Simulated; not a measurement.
Consider the ligand exchange at a B–C bond: `CCCBN` + H₂Se → `NB[SeH]` + `CCC`.

Calculated with an electronic-structure code (gas phase, PBE0-D4/def2-TZVP geometries, no zero-point term in ΔE). CCSD(T)/CBS is the MP2 limit (def2-TZVPP, def2-QZVPP) plus CCSD(T) − MP2 in def2-TZVPP, frozen cores. DFT in def2-TZVPP. B3LYP here is the variant with VWN-RPA as its local correlation; programs differ in this. For Se outer-core shells are correlated without core-valence functions, which leaves a few kJ/mol of doubt a bond. Scalar relativity is left out up to krypton. One conformer a species, not always the lowest.

```
             level  ΔE (kcal/mol)
          B3LYP-D4          -16.7
           ωB97M-V          -15.9
            B2PLYP          -17.4
               PBE          -17.5
    MP2/def2-TZVPP          -18.1
SCS-MP2/def2-TZVPP          -17.6
      HF/CBS(def2)          -17.3
    CCSD/CBS(def2)          -16.9
```

What does CCSD(T)/CBS give? (Best estimate.)

The program gave: -17.0 kcal/mol. The listed levels differ from it by 0.3, 1.1, -0.4, -0.5, -1.1, -0.6, -0.3, 0.1 kcal/mol.

Largest T1 diagnostic among the species: 0.011.

CCSD(T)/CBS has its own doubt, a few kJ/mol and more with outer-core shells, so smaller differences from it don't rank the levels.

Wall-clock times of runs on species here (3 to 15 atoms): PBE0-D4/def2-TZVPP single point (4 runs), 0.56 to 2.6 s each on 2 to 4 threads; PBE0-D4/def2-TZVP vibrational analysis (3 runs), 4.5 s to 1.7 min each on 2 threads. They ran on various AMD EPYC and Arm Neoverse processors (where recorded). Some hosts were shared, and the program was a development build.
